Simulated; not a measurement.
Calculated with an electronic-structure code (gas phase, PBE0-D4/def2-TZVP geometries, no zero-point term in ΔE). CCSD(T)/CBS adds triple-zeta CCSD(T) − MP2 to the extrapolated MP2 energy (def2 sets, frozen cores). DFT in def2-TZVPP. B3LYP here is the variant with VWN-RPA as its local correlation; programs differ in this. HSE06 is defined as in plane-wave codes. For Ge outer-core shells are correlated without core-valence functions, which leaves a few kJ/mol of doubt a bond. Scalar relativity is left out up to krypton.

Reaction (redistribution): `N#C[Si](F)(C#N)C#N` + `N#[C][Ge]([F])([F])[Cl]` → `N#C[Si](C#N)(C#N)C#N` + `[F][Ge]([F])([F])[Cl]`

Q: Is it downhill or uphill in electronic energy at CCSD(T)/CBS, and by how much? (An estimate is asked.)

A: The calculation gave: Uphill: ΔE = +15.1 kcal/mol.

Q: What do these levels give: BLYP-D4, B3LYP-D4, r2SCAN0-D4, HSE06-D4, PBE, BLYP, B3LYP, BHLYP, CAM-B3LYP, RPA@PBE/def2-TZVPP, MP2/def2-TZVPP, MP2/CBS(def2)? (Estimate.)

A: the program gave: BLYP-D4 13.7, B3LYP-D4 14.5, r2SCAN0-D4 14.7, HSE06-D4 13.9, PBE 13.3, BLYP 13.9, B3LYP 14.6, BHLYP 15.6, CAM-B3LYP 15.2, RPA@PBE/def2-TZVPP 15.0, MP2/def2-TZVPP 14.4, MP2/CBS(def2) 14.4 kcal/mol.

Largest T1 diagnostic among the species: 0.015.

Leaving LDA and LC-ωPBE aside and taking each functional with its dispersion term where it has one, the values, not all of them listed here, spread over 2.7 kcal/mol, from revPBE-D4 to BHLYP-D4. LDA lies +1.1 kcal/mol from PBE without D4. From r2SCAN to r2SCAN0 (25 % exact exchange), in def2-TZVPP and without D4, ΔE moves by +0.8 kcal/mol.

Wall times of runs on species here (5 to 9 atoms): revPBE-D4/def2-TZVPP single point (4 runs), 0.9 to 6.5 s each on 2 to 4 threads, plus one NVIDIA H100 GPU for one of the runs; PBE0-D4/def2-TZVP vibrational analysis (4 runs), 58 s to 2.7 min each on 2 to 4 threads, plus one NVIDIA H100 GPU for one of the runs. They ran on various AMD EPYC, Arm Neoverse and Intel Xeon processors (where recorded). Some hosts and some GPUs were shared, so the times are rough. The program was a development build.
